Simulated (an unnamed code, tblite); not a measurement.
Forces on Si₆C₃ at its B3LYP-D4/def2-SVP geometry. The state is a singlet with charge 0.

The xTB rows come from tblite. The restricted singlet is unstable towards broken spin symmetry in Hartree–Fock (as tested in another run); at r2SCAN-D4/def2-TZVP this wasn't settled. The structure comes from a short search, and lower isomers may exist.

GFN1-xTB (tblite), largest force 1.20 eV/Å:

```xyz
9
positions Å, forces eV/Å
Si   -0.663    1.299    1.834    0.767    0.688   -0.625
Si   -0.041   -2.120    0.997    0.897   -0.030   -0.799
Si   -1.157    0.271   -1.984    0.678    0.139   -0.064
Si    0.103    2.046   -0.767   -0.840   -0.225    0.660
Si    0.725   -1.317   -1.586   -0.812   -0.388    0.621
Si    1.429   -0.083    1.402   -0.783   -0.007   -0.563
C    -0.565   -0.044   -0.243    0.154    0.097   -0.290
C     0.858    0.367   -0.850    0.461   -0.084    0.689
C    -0.690   -0.418    1.198   -0.523   -0.190    0.370
```

GFN2-xTB (tblite), largest force 1.75 eV/Å:

```
Si 0.740 0.562 -0.085
Si 0.875 -0.174 -0.264
Si 0.229 -0.028 0.299
Si -0.585 -0.237 0.073
Si -0.622 -0.030 0.123
Si -0.528 -0.014 -0.336
C 0.642 0.062 0.229
C -0.129 -0.416 1.576
C -0.623 0.274 -1.616
```

r2SCAN-D4/def2-TZVP (unnamed code), largest force 1.03 eV/Å:

```
Si 0.310 -0.198 -0.386
Si 0.197 0.444 -0.226
Si 0.787 0.032 0.464
Si -0.220 -0.573 0.174
Si -0.387 0.324 0.392
Si -0.914 -0.053 -0.479
C -0.101 -0.052 0.137
C 0.062 0.062 -0.209
C 0.267 0.013 0.133
```

Wall-clock times with 9 atoms in the input: r2SCAN-D4/def2-TZVP single point in the unnamed code, 19 s on 4 threads, on Arm Neoverse V1. Each time covers all that its run computed. The hosts were shared with other jobs. The unnamed code was a development build.
